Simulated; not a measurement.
## Molecular dynamics of C5H7ClO

input.yaml

```yaml
crystal:
  periodic: [false, false, false]
  atoms:
    - { symbol: C, position_ang: [-0.691542, -0.682684, 2.122761] }
    - { symbol: C, position_ang: [0.124194, -0.982153, 0.828734] }
    - { symbol: C, position_ang: [-0.414484, -0.21243, -0.394666] }
    - { symbol: Cl, position_ang: [-2.117406, -0.787553, -0.872278] }
    - { symbol: C, position_ang: [0.158174, 0.755656, -1.072172] }
    - { symbol: C, position_ang: [0.710521, 1.711058, -1.825425] }
    - { symbol: O, position_ang: [1.508867, 1.503963, -2.979144] }
    - { symbol: H, position_ang: [-1.755509, -0.941082, 1.967191] }
    - { symbol: H, position_ang: [-0.296806, -1.282461, 2.964072] }
    - { symbol: H, position_ang: [-0.622325, 0.388954, 2.386102] }
    - { symbol: H, position_ang: [0.086988, -2.071891, 0.611695] }
    - { symbol: H, position_ang: [1.18722, -0.694821, 0.970422] }
    - { symbol: H, position_ang: [0.626399, 2.7961, -1.599202] }
    - { symbol: H, position_ang: [1.482709, 0.470244, -3.079191] }
basis:
  gaussian: { orbitals: STO-3G }
hamiltonian:
  xc: pbe
  dispersion: d4
md:
  timestep: 0.5
  n_steps: 166
  ensemble: nvt_langevin
  temperature: 200.0
  initial_velocities: maxwell_boltzmann
  seed: 370846
  friction: 0.05
scf:
  lower_state_search: "off"
```

Command:

```bash
$ dft run input.yaml --threads 1 --pin off --max-ram 2048MiB --backend cpu --events-out ev --progress --plain --runs-dir out
```

It starts from a relaxed structure.

Output, in part (one step line in 2, the closing report, with atoms numbered from 0):

```
md step     0: t =     0.00 fs  T =   185.7 K  F+E_penalty+E_count = -19623.85451810 eV  E_kin = 0.336076 eV  (16 SCF iters)
md step     2: t =     1.00 fs  T =   180.1 K  F+E_penalty+E_count = -19623.82961321 eV  E_kin = 0.325952 eV  (22 SCF iters)
md step     4: t =     2.00 fs  T =   146.4 K  F+E_penalty+E_count = -19623.76540676 eV  E_kin = 0.265015 eV  (22 SCF iters)
md step     6: t =     3.00 fs  T =   113.5 K  F+E_penalty+E_count = -19623.69687355 eV  E_kin = 0.205458 eV  (15 SCF iters)
md step     8: t =     4.00 fs  T =    94.9 K  F+E_penalty+E_count = -19623.65616193 eV  E_kin = 0.171646 eV  (15 SCF iters)
md step    10: t =     5.00 fs  T =    88.2 K  F+E_penalty+E_count = -19623.63707704 eV  E_kin = 0.159648 eV  (15 SCF iters)
md step    12: t =     6.00 fs  T =    95.2 K  F+E_penalty+E_count = -19623.62503595 eV  E_kin = 0.172356 eV  (15 SCF iters)
md step    14: t =     7.00 fs  T =   111.2 K  F+E_penalty+E_count = -19623.60317878 eV  E_kin = 0.201209 eV  (23 SCF iters)
md step    16: t =     8.00 fs  T =   114.4 K  F+E_penalty+E_count = -19623.60281867 eV  E_kin = 0.207035 eV  (14 SCF iters)
md step    18: t =     9.00 fs  T =   115.5 K  F+E_penalty+E_count = -19623.63752229 eV  E_kin = 0.209023 eV  (15 SCF iters)
md step    20: t =    10.00 fs  T =   119.1 K  F+E_penalty+E_count = -19623.65710834 eV  E_kin = 0.215585 eV  (22 SCF iters)
md step    22: t =    11.00 fs  T =   128.0 K  F+E_penalty+E_count = -19623.66553116 eV  E_kin = 0.231618 eV  (14 SCF iters)
md step    24: t =    12.00 fs  T =   120.0 K  F+E_penalty+E_count = -19623.67108619 eV  E_kin = 0.217122 eV  (14 SCF iters)
md step    26: t =    13.00 fs  T =   128.8 K  F+E_penalty+E_count = -19623.67986211 eV  E_kin = 0.233001 eV  (15 SCF iters)
md step    28: t =    14.00 fs  T =   143.6 K  F+E_penalty+E_count = -19623.67200200 eV  E_kin = 0.259930 eV  (16 SCF iters)
md step    30: t =    15.00 fs  T =   113.2 K  F+E_penalty+E_count = -19623.64470830 eV  E_kin = 0.204807 eV  (15 SCF iters)
md step    32: t =    16.00 fs  T =   112.9 K  F+E_penalty+E_count = -19623.62649484 eV  E_kin = 0.204328 eV  (15 SCF iters)
md step    34: t =    17.00 fs  T =   107.3 K  F+E_penalty+E_count = -19623.63535494 eV  E_kin = 0.194161 eV  (15 SCF iters)
md step    36: t =    18.00 fs  T =   148.6 K  F+E_penalty+E_count = -19623.66031638 eV  E_kin = 0.268989 eV  (22 SCF iters)
md step    38: t =    19.00 fs  T =   169.0 K  F+E_penalty+E_count = -19623.67959004 eV  E_kin = 0.305753 eV  (22 SCF iters)
md step    40: t =    20.00 fs  T =   158.5 K  F+E_penalty+E_count = -19623.67515997 eV  E_kin = 0.286746 eV  (22 SCF iters)
md step    42: t =    21.00 fs  T =   152.0 K  F+E_penalty+E_count = -19623.66245909 eV  E_kin = 0.275057 eV  (22 SCF iters)
md step    44: t =    22.00 fs  T =   152.5 K  F+E_penalty+E_count = -19623.66105703 eV  E_kin = 0.275960 eV  (22 SCF iters)
md step    46: t =    23.00 fs  T =   159.6 K  F+E_penalty+E_count = -19623.67626891 eV  E_kin = 0.288747 eV  (15 SCF iters)
md step    48: t =    24.00 fs  T =   164.5 K  F+E_penalty+E_count = -19623.68864190 eV  E_kin = 0.297667 eV  (15 SCF iters)
md step    50: t =    25.00 fs  T =   172.6 K  F+E_penalty+E_count = -19623.68698293 eV  E_kin = 0.312299 eV  (15 SCF iters)
md step    52: t =    26.00 fs  T =   164.2 K  F+E_penalty+E_count = -19623.67510094 eV  E_kin = 0.297200 eV  (15 SCF iters)
md step    54: t =    27.00 fs  T =   197.4 K  F+E_penalty+E_count = -19623.67867250 eV  E_kin = 0.357222 eV  (22 SCF iters)
md step    56: t =    28.00 fs  T =   227.6 K  F+E_penalty+E_count = -19623.70013490 eV  E_kin = 0.411893 eV  (22 SCF iters)
md step    58: t =    29.00 fs  T =   243.9 K  F+E_penalty+E_count = -19623.70964993 eV  E_kin = 0.441385 eV  (22 SCF iters)
md step    60: t =    30.00 fs  T =   183.3 K  F+E_penalty+E_count = -19623.68720149 eV  E_kin = 0.331672 eV  (22 SCF iters)
md step    62: t =    31.00 fs  T =   165.7 K  F+E_penalty+E_count = -19623.67052934 eV  E_kin = 0.299848 eV  (21 SCF iters)
md step    64: t =    32.00 fs  T =   157.0 K  F+E_penalty+E_count = -19623.65916881 eV  E_kin = 0.284178 eV  (22 SCF iters)
md step    66: t =    33.00 fs  T =   154.0 K  F+E_penalty+E_count = -19623.64995732 eV  E_kin = 0.278662 eV  (22 SCF iters)
md step    68: t =    34.00 fs  T =   173.9 K  F+E_penalty+E_count = -19623.63980499 eV  E_kin = 0.314616 eV  (22 SCF iters)
md step    70: t =    35.00 fs  T =   151.0 K  F+E_penalty+E_count = -19623.63188096 eV  E_kin = 0.273324 eV  (22 SCF iters)
md step    72: t =    36.00 fs  T =   170.3 K  F+E_penalty+E_count = -19623.62785046 eV  E_kin = 0.308270 eV  (14 SCF iters)
md step    74: t =    37.00 fs  T =   172.5 K  F+E_penalty+E_count = -19623.62236696 eV  E_kin = 0.312085 eV  (22 SCF iters)
md step    76: t =    38.00 fs  T =   162.6 K  F+E_penalty+E_count = -19623.61931472 eV  E_kin = 0.294245 eV  (22 SCF iters)
md step    78: t =    39.00 fs  T =   227.4 K  F+E_penalty+E_count = -19623.62519165 eV  E_kin = 0.411474 eV  (22 SCF iters)
md step    80: t =    40.00 fs  T =   236.5 K  F+E_penalty+E_count = -19623.63537352 eV  E_kin = 0.427906 eV  (22 SCF iters)
md step    82: t =    41.00 fs  T =   217.4 K  F+E_penalty+E_count = -19623.63200261 eV  E_kin = 0.393457 eV  (22 SCF iters)
md step    84: t =    42.00 fs  T =   232.9 K  F+E_penalty+E_count = -19623.61612522 eV  E_kin = 0.421410 eV  (22 SCF iters)
md step    86: t =    43.00 fs  T =   212.2 K  F+E_penalty+E_count = -19623.61060612 eV  E_kin = 0.383937 eV  (22 SCF iters)
md step    88: t =    44.00 fs  T =   204.4 K  F+E_penalty+E_count = -19623.61394123 eV  E_kin = 0.369906 eV  (22 SCF iters)
md step    90: t =    45.00 fs  T =   224.3 K  F+E_penalty+E_count = -19623.62343135 eV  E_kin = 0.405962 eV  (22 SCF iters)
md step    92: t =    46.00 fs  T =   199.5 K  F+E_penalty+E_count = -19623.62843807 eV  E_kin = 0.360990 eV  (22 SCF iters)
md step    94: t =    47.00 fs  T =   198.1 K  F+E_penalty+E_count = -19623.62280885 eV  E_kin = 0.358507 eV  (22 SCF iters)
md step    96: t =    48.00 fs  T =   217.8 K  F+E_penalty+E_count = -19623.61147042 eV  E_kin = 0.394104 eV  (22 SCF iters)
md step    98: t =    49.00 fs  T =   196.5 K  F+E_penalty+E_count = -19623.61608153 eV  E_kin = 0.355571 eV  (22 SCF iters)
md step   100: t =    50.00 fs  T =   182.3 K  F+E_penalty+E_count = -19623.64416635 eV  E_kin = 0.329822 eV  (22 SCF iters)
md step   102: t =    51.00 fs  T =   178.4 K  F+E_penalty+E_count = -19623.64510093 eV  E_kin = 0.322778 eV  (22 SCF iters)
md step   104: t =    52.00 fs  T =   174.1 K  F+E_penalty+E_count = -19623.60352123 eV  E_kin = 0.315087 eV  (22 SCF iters)
md step   106: t =    53.00 fs  T =   136.4 K  F+E_penalty+E_count = -19623.56098930 eV  E_kin = 0.246804 eV  (23 SCF iters)
md step   108: t =    54.00 fs  T =   113.2 K  F+E_penalty+E_count = -19623.55892405 eV  E_kin = 0.204765 eV  (16 SCF iters)
md step   110: t =    55.00 fs  T =   107.7 K  F+E_penalty+E_count = -19623.59006135 eV  E_kin = 0.194895 eV  (16 SCF iters)
md step   112: t =    56.00 fs  T =   140.5 K  F+E_penalty+E_count = -19623.63213089 eV  E_kin = 0.254319 eV  (22 SCF iters)
md step   114: t =    57.00 fs  T =   165.1 K  F+E_penalty+E_count = -19623.66969796 eV  E_kin = 0.298781 eV  (15 SCF iters)
md step   116: t =    58.00 fs  T =   172.2 K  F+E_penalty+E_count = -19623.69093354 eV  E_kin = 0.311550 eV  (22 SCF iters)
md step   118: t =    59.00 fs  T =   216.6 K  F+E_penalty+E_count = -19623.71518108 eV  E_kin = 0.391943 eV  (22 SCF iters)
md step   120: t =    60.00 fs  T =   249.1 K  F+E_penalty+E_count = -19623.72207523 eV  E_kin = 0.450785 eV  (22 SCF iters)
md step   122: t =    61.00 fs  T =   221.2 K  F+E_penalty+E_count = -19623.68437994 eV  E_kin = 0.400315 eV  (22 SCF iters)
md step   124: t =    62.00 fs  T =   185.3 K  F+E_penalty+E_count = -19623.63452951 eV  E_kin = 0.335295 eV  (22 SCF iters)
md step   126: t =    63.00 fs  T =   151.2 K  F+E_penalty+E_count = -19623.60076212 eV  E_kin = 0.273598 eV  (22 SCF iters)
md step   128: t =    64.00 fs  T =   136.3 K  F+E_penalty+E_count = -19623.60453360 eV  E_kin = 0.246737 eV  (22 SCF iters)
md step   130: t =    65.00 fs  T =   148.6 K  F+E_penalty+E_count = -19623.62324336 eV  E_kin = 0.268842 eV  (22 SCF iters)
md step   132: t =    66.00 fs  T =   140.0 K  F+E_penalty+E_count = -19623.61181342 eV  E_kin = 0.253393 eV  (21 SCF iters)
md step   134: t =    67.00 fs  T =   134.2 K  F+E_penalty+E_count = -19623.60731421 eV  E_kin = 0.242778 eV  (22 SCF iters)
md step   136: t =    68.00 fs  T =   140.9 K  F+E_penalty+E_count = -19623.63294908 eV  E_kin = 0.254939 eV  (22 SCF iters)
md step   138: t =    69.00 fs  T =   178.2 K  F+E_penalty+E_count = -19623.66409282 eV  E_kin = 0.322451 eV  (22 SCF iters)
md step   140: t =    70.00 fs  T =   177.3 K  F+E_penalty+E_count = -19623.65868964 eV  E_kin = 0.320898 eV  (22 SCF iters)
md step   142: t =    71.00 fs  T =   147.4 K  F+E_penalty+E_count = -19623.62671454 eV  E_kin = 0.266651 eV  (22 SCF iters)
md step   144: t =    72.00 fs  T =   148.8 K  F+E_penalty+E_count = -19623.61107403 eV  E_kin = 0.269245 eV  (23 SCF iters)
md step   146: t =    73.00 fs  T =   171.1 K  F+E_penalty+E_count = -19623.60949618 eV  E_kin = 0.309596 eV  (22 SCF iters)
md step   148: t =    74.00 fs  T =   190.9 K  F+E_penalty+E_count = -19623.59980308 eV  E_kin = 0.345513 eV  (22 SCF iters)
md step   150: t =    75.00 fs  T =   192.2 K  F+E_penalty+E_count = -19623.59407284 eV  E_kin = 0.347782 eV  (22 SCF iters)
md step   152: t =    76.00 fs  T =   212.7 K  F+E_penalty+E_count = -19623.60829837 eV  E_kin = 0.384832 eV  (22 SCF iters)
md step   154: t =    77.00 fs  T =   197.9 K  F+E_penalty+E_count = -19623.62097948 eV  E_kin = 0.358085 eV  (22 SCF iters)
md step   156: t =    78.00 fs  T =   206.6 K  F+E_penalty+E_count = -19623.61317216 eV  E_kin = 0.373868 eV  (22 SCF iters)
md step   158: t =    79.00 fs  T =   196.9 K  F+E_penalty+E_count = -19623.59132144 eV  E_kin = 0.356334 eV  (22 SCF iters)
md step   160: t =    80.00 fs  T =   176.4 K  F+E_penalty+E_count = -19623.56521100 eV  E_kin = 0.319201 eV  (22 SCF iters)
md step   162: t =    81.00 fs  T =   172.6 K  F+E_penalty+E_count = -19623.54268445 eV  E_kin = 0.312393 eV  (22 SCF iters)
md step   164: t =    82.00 fs  T =   173.3 K  F+E_penalty+E_count = -19623.54024452 eV  E_kin = 0.313541 eV  (23 SCF iters)
md step   166: t =    83.00 fs  T =   178.5 K  F+E_penalty+E_count = -19623.54443524 eV  E_kin = 0.323004 eV  (22 SCF iters)
Total energy: -19623.54446465 eV, -721.1519577596 hartree
Atom 0 at    -0.864824    -0.838877     1.923860 Å, force    -0.953396    -1.625366    -0.433351 eV/Å
Atom 1 at     0.079761    -1.190285     0.734159 Å, force     0.805746     0.588824     0.368461 eV/Å
Atom 2 at    -0.293050    -0.337996    -0.478148 Å, force    -0.967548     0.086691    -0.967615 eV/Å
Atom 3 at    -2.095002    -0.679097    -1.012079 Å, force     0.508609     0.106163     0.124047 eV/Å
Atom 4 at     0.344015     0.627261    -1.103653 Å, force     0.748774     1.017207    -0.540344 eV/Å
Atom 5 at     0.945860     1.649301    -1.786545 Å, force    -0.154604    -1.169843     1.040756 eV/Å
Atom 6 at     1.646473     1.524372    -3.017621 Å, force    -0.380589    -0.979414    -0.076090 eV/Å
Atom 7 at    -1.931156    -1.028384     1.662474 Å, force     0.356189    -0.336535    -0.312137 eV/Å
Atom 8 at    -0.615644    -1.552827     2.729699 Å, force     0.055502     0.608047     0.518188 eV/Å
Atom 9 at    -0.877604     0.207327     2.185614 Å, force     0.783603     0.972104     0.668082 eV/Å
Atom 10 at     0.048471    -2.297749     0.580795 Å, force    -0.057677     0.371061    -0.391508 eV/Å
Atom 11 at     1.142468    -0.890052     0.975563 Å, force    -0.606462    -0.399778     0.073707 eV/Å
Atom 12 at     1.117047     2.660162    -1.328544 Å, force    -0.366341    -0.253464    -0.352515 eV/Å
Atom 13 at     1.426547     0.519402    -3.293294 Å, force     0.228196     1.014303     0.280318 eV/Å
Dipole moment:     0.533558    -0.001665     0.051622 e Å
```

The run went to its last step. The mean temperature of the second half is 11 % below the set value. A run of 0.083 ps of so small a system gives no equilibrium averages. Limits of this set-up: minimal basis.

The same pairs are bonded in the first frame and the last. Pairs count as bonded within 1.25 times the sum of covalent radii (0.12 Å more for H–H).

Last frame:

```xyz
14
Properties=species:S:1:pos:R:3
C -0.865 -0.839 1.924
C 0.080 -1.190 0.734
C -0.293 -0.338 -0.478
Cl -2.095 -0.679 -1.012
C 0.344 0.627 -1.104
C 0.946 1.649 -1.786
O 1.647 1.524 -3.018
H -1.931 -1.028 1.663
H -0.616 -1.553 2.730
H -0.878 0.207 2.186
H 0.049 -2.298 0.581
H 1.143 -0.890 0.976
H 1.117 2.660 -1.329
H 1.427 0.519 -3.293
```

The run took 5.9 min on 1 CPU thread of a shared host.
